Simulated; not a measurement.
Ru+, 43 electrons, occupied as [Kr] 4d7. Calculated with a radial shooting solver on a logarithmic mesh with Libxc functionals: scalar-relativistic Kohn-Sham, SCAN, spin-unpolarised, spherical densities, finite nucleus; meta-GGA in the generalised Kohn-Sham scheme; Fermi nuclear charge, rms radius 4.4809 fm.

Normalised radial functions P(r) = r R(r), r in bohr:

| r | 3p | 4s |
|---|---|---|
| 0.002769 | 0.0091 | 0.0932 |
| 0.003224 | 0.0120 | 0.1053 |
| 0.003723 | 0.0155 | 0.1179 |
| 0.004334 | 0.0204 | 0.1322 |
| 0.005046 | 0.0267 | 0.1474 |
| 0.005827 | 0.0345 | 0.1626 |
| 0.006784 | 0.0451 | 0.1791 |
| 0.007834 | 0.0580 | 0.1946 |
| 0.009121 | 0.0754 | 0.2103 |
| 0.01053 | 0.0963 | 0.2236 |
| 0.01226 | 0.1242 | 0.2351 |
| 0.01416 | 0.1572 | 0.2420 |
| 0.01649 | 0.2002 | 0.2435 |
| 0.01919 | 0.2529 | 0.2370 |
| 0.02217 | 0.3129 | 0.2215 |
| 0.0258 | 0.3874 | 0.1931 |
| 0.0298 | 0.4684 | 0.1532 |
| 0.03469 | 0.5633 | 0.0962 |
| 0.04007 | 0.6597 | 0.0279 |
| 0.04664 | 0.7619 | -0.0570 |
| 0.05387 | 0.8511 | -0.1455 |
| 0.06271 | 0.9251 | -0.2399 |
| 0.07301 | 0.9623 | -0.3245 |
| 0.08431 | 0.9469 | -0.3822 |
| 0.09815 | 0.8591 | -0.4044 |
| 0.1134 | 0.6941 | -0.3756 |
| 0.132 | 0.4267 | -0.2837 |
| 0.1524 | 0.0895 | -0.1381 |
| 0.1774 | -0.3329 | 0.0642 |
| 0.2049 | -0.7563 | 0.2740 |
| 0.2385 | -1.1754 | 0.4736 |
| 0.2777 | -1.5082 | 0.6021 |
| 0.3207 | -1.6917 | 0.6157 |
| 0.3734 | -1.7201 | 0.4909 |
| 0.4312 | -1.5944 | 0.2454 |
| 0.502 | -1.3367 | -0.1111 |
| 0.5797 | -1.0307 | -0.4841 |
| 0.6749 | -0.7050 | -0.8337 |
| 0.7794 | -0.4430 | -1.0612 |
| 0.9074 | -0.2389 | -1.1524 |
| 1.056 | -0.1137 | -1.0901 |
| 1.22 | -0.0486 | -0.9226 |
| 1.42 | -0.0168 | -0.6903 |
| 1.64 | -0.0050 | -0.4680 |
| 1.909 | -0.0011 | -0.2768 |
| 2.205 | -0.0002 | -0.1506 |
| 2.567 | 0.0000 | -0.0685 |
| 2.965 | 0.0000 | -0.0279 |
| 3.451 | 0.0000 | -0.0090 |
| 4.018 | 0.0000 | -0.0024 |
| 4.64 | 0.0000 | -0.0005 |
| 5.402 | 0.0000 | -0.0001 |
| 6.239 | 0.0000 | 0.0000 |
| 7.263 | 0.0000 | 0.0000 |
| 8.388 | 0.0000 | 0.0000 |
| 9.765 | 0.0000 | 0.0000 |
| 11.28 | 0.0000 | 0.0000 |
| 13.13 | 0.0000 | 0.0000 |

3p: eigenvalue -461.11 eV, 1 radial node at r = 0.158 bohr, <r> = 0.402 bohr, 90 % of the charge inside 0.606 bohr. 4s: eigenvalue -86.071 eV, 3 radial nodes at r = 0.0422, 0.170, 0.480 bohr, <r> = 1.02 bohr, 90 % of the charge inside 1.49 bohr.

Empty levels of this run are not shown, since the potential may be unsettled where no density lies.

Timing: the calculation behind this took 0.15 s of wall time on one thread (processor not recorded).
